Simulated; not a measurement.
Harmonic frequencies (cm⁻¹) at PBE0-D4/def2-TZVP from the program: 54, 160, 240, 449, 530, 681, 825, 1124, 1191, 1206, 1421, 1453, 1495, 1504, 1552, 3058, 3140, 3144.

Each molecule was computed in one conformer, which needn't be the lowest.

(1) Which molecule is it?
A. `FBOCF`
B. `COB(F)F`
C. `C=CB(F)F`
D. `OB(F)CF`

## Answers

(1) B.

Wall-clock times of runs on species here: PBE0-D4/def2-TZVP vibrational analysis (4 runs), 46 s to 2.9 min each. They ran on 2 threads of AMD EPYC 9R45 or Arm Neoverse N1 (where recorded). Some shared hosts; development build.
